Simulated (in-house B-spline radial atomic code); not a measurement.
Mc. Computed with a B-spline radial atomic code. Model: all-electron spherical atom, spin shells full or empty, radial basis limit, no spin-orbit coupling, Breit or QED, empty-state partial waves extrapolated as (l+1/2)^-4, RPA, G0W0 and static COHSEX of the highest shell as one setting changes (uncorrelated shells keep exact exchange).

Without the two-electron picture change, core correlation of heavy ions comes too large.

Given: element Mc; charge 0; filled core Rn; hamiltonian one-electron scalar X2C; mean-field start HSE06; highest l of empty states 9; nuclear rms radius 6.1036 fm; highest mean-field shell 7p up.

Shell: 5f 7 7, 6d 5 5, 7s 1 1, 7p 3 0 (electrons up and down).

```tsv
lowest nl shells left uncorrelated	RPA correlation energy (hartree)	G0W0 level (eV)	G0W0 minus most complete (meV)	COHSEX level (eV)	linearised minus solved G0W0 (meV)
0	-11.136	-8.2495	0	-9.8629	-75.1
1	-10.641	-8.2494	0	-9.8629	-75.1
2	-10.373	-8.2494	0.1	-9.8628	-75.1
3	-9.6507	-8.2493	0.1	-9.8627	-75
4	-9.4364	-8.2494	0.1	-9.8628	-75.1
5	-8.7638	-8.2499	-0.5	-9.8643	-75.1
6	?	?	?	?	?
7	-7.4228	-8.2497	-0.2	-9.8632	-75.1
8	-6.8291	-8.2519	-2.4	-9.8689	-75.2
9	?	?	?	?	?
10	-4.1927	-8.2421	7.4	-9.8501	-74.5
11	-4.042	-8.2428	6.7	-9.853	-74.6
12	-3.5449	-8.248	1.4	-9.8667	-75
13	-2.6507	-8.2402	9.2	-9.8511	-74.4
14	-2.4641	-8.2548	-5.3	-9.8789	-75.5
15	-1.0728	-8.1941	55.4	-9.7547	-71.2
16	-0.73381	-8.1824	67.1	-9.7384	-70.5
17	-0.11183	-8.0393	210.1	-9.3575	-62.8
18	-0.051388	-7.9968	252.6	-9.2103	-61.9
```

(1) What follows for lowest nl shells left uncorrelated = 9?

(2) What follows for lowest nl shells left uncorrelated = 6?

Answers

(1) RPA correlation energy -5.7637 hartree; G0W0 level -8.2493 eV; G0W0 minus most complete 0.1 meV; COHSEX level -9.8648 eV; linearised minus solved G0W0 -75 meV.

(2) RPA correlation energy -7.6157 hartree; G0W0 level -8.2492 eV; G0W0 minus most complete 0.3 meV; COHSEX level -9.8621 eV; linearised minus solved G0W0 -75 meV.

Cost: 19 timed runs behind this took 3.8 to 25 s of wall time each (median 12 s), on one thread of Arm Neoverse V1. The hosts were shared, so the times are rough.
